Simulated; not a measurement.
Q: Ts, configuration [Rn] 5f14 6d10 7s1 7p5 7d1 (a chosen configuration; the ground configuration is not known). Method: Dirac Kohn-Sham, PBE, spin-unpolarised, spherical densities, point nucleus; open shells fill j = l - 1/2 first; computed with a radial shooting solver on a logarithmic mesh with Libxc functionals.

Spin-orbit splittings of the eigenvalues, e(l+1/2) - e(l-1/2), with zeta = 2 splitting/(2l+1) and mean radii in bohr:

shell  occ.  splitting (eV)  zeta (eV)  <r> j=l-1/2  <r> j=l+1/2
2p        6           14180       9455      0.02787      0.04239
3p        6            3463       2309      0.09003       0.1159
3d       10           547.1      218.8      0.09854       0.1053
4p        6               ?          ?       0.2056       0.2523
4d       10           150.8      60.34       0.2431       0.2549
4f       14           45.02      12.86       0.2338       0.2393
5p        6           296.2      197.5       0.4183       0.5073
5d       10           39.84      15.94       0.5310       0.5558
5f       14           9.128      2.608       0.6203       0.6347
6p        6           69.34      46.23       0.8654        1.080
6d       10           6.311      2.524        1.302        1.385
7p        5           8.889      5.926        2.131        2.904
7d        1          0.1053    0.04214        7.301        8.157

Estimate the 4p splitting.

A: 1002 eV (zeta = 667.9 eV).

Cost: the run behind this took 0.37 s of wall time on one thread of Arm Neoverse N1. The host was shared with other jobs, which can slow a run.
